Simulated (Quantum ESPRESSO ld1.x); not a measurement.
Results of a calculation; reference values are marked as such.
Yb5+, 65 electrons, occupied as [Kr] 4d10 4f12 5s2 5p5 (the NIST ground configuration).

Code: ld1.x of Quantum ESPRESSO 7.5. Model: scalar-relativistic Kohn-Sham, PBE, spin-unpolarised, spherical densities, point nucleus.

Energy parts (Ry):
| part | energy |
|---|---|
| total | -28106.882 |
| kinetic | 30636.267 |
| electron-nucleus | -68845.746 |
| Hartree | 10682.958 |
| exchange-correlation | -580.361 |

Orbitals (lengths in bohr, moments of r in powers of bohr; r(max) is where P^2 peaks):
| orbital | occ. | eigenvalue (Ry) | <1/r> | r(max) | <r^2> |
|---|---|---|---|---|---|
| 1s | 2 | -4506.91 | 80.66 | 0.012 | 0.0005297 |
| 2s | 2 | -768.126 | 18.80 | 0.071 | 0.008209 |
| 2p | 6 | -677.553 | 17.26 | 0.058 | 0.006715 |
| 3s | 2 | -177.441 | 6.947 | 0.200 | 0.05368 |
| 3p | 6 | -150.144 | 6.465 | 0.197 | 0.05420 |
| 3d | 10 | -116.931 | 6.122 | 0.160 | 0.04511 |
| 4s | 2 | -39.3055 | 2.941 | 0.456 | 0.2678 |
| 4p | 6 | -30.3274 | 2.685 | 0.475 | 0.3038 |
| 4d | 10 | -18.5105 | 2.380 | 0.490 | 0.3590 |
| 4f | 12 | -5.49220 | 1.856 | 0.475 | 0.5967 |
| 5s | 2 | -8.83565 | 1.157 | 1.05 | 1.477 |
| 5p | 5 | -6.57919 | 0.9951 | 1.17 | 1.937 |

The highest occupied level is 4f at -74.725 eV. The density falls to 0.001 e/bohr^3 at r = 2.81 bohr. For comparison, the ionisation energy in NIST's Atomic Spectra Database is 99 eV (theoretical). In exact Kohn-Sham theory the highest level is minus the ionisation energy, but local and semilocal functionals leave it too shallow, through self-interaction and a potential that decays too fast; potentials with the right tail come closer. Summed over all electrons, <r^2> = 26.69 bohr^2, which gives a Langevin (diamagnetic) susceptibility term of -21.1 x 10^-6 cm^3/mol.

Beside tabulated values, note that spin-unpolarised runs miss the spin-polarisation part of the exchange energy of open shells.

The calculation behind this took 0.77 s of wall time on one thread (processor not recorded).
